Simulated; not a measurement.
Spin states of [TeCl2]+, started from a rough parent molecule geometry. Each multiplicity (2, 4) was relaxed separately from this start (or a copy with other small noise):

```xyz
3

Te    -0.0198    -0.0145     1.0331
Cl     1.1057     1.3266    -0.5144
Cl    -1.0860    -1.3121    -0.5187
```

Charge 1. Energies are electronic, without zero-point terms. Only these multiplicities were tried. The multiplicity alone is fixed; the spatial state is the one that the search reached.

Results with B3LYP (VWN5)/def2-TZVP with def2 ECPs (unrestricted):

| state | ΔE (kcal/mol) | <S²> | point group | bonding | Hessian |
|---|---|---|---|---|---|
| doublet | 0.0 | 0.75 | C2v | same bonds, bent, 102° | minimum |
| quartet | 55.7 | 3.76 | Cs | complex of ClTe + Cl (closest contact Te···Cl 3.3 Å, total charge +1) | minimum |

- doublet: distances Te1–Cl2 2.270 Å, Te1–Cl3 2.270 Å; angles at Te1 102°.
- quartet: distances Te1–Cl2 2.257 Å.

Spin–orbit coupling is left out, which matters for heavy atoms.
quartet: Which piece holds the charge and spin is not read from the run.
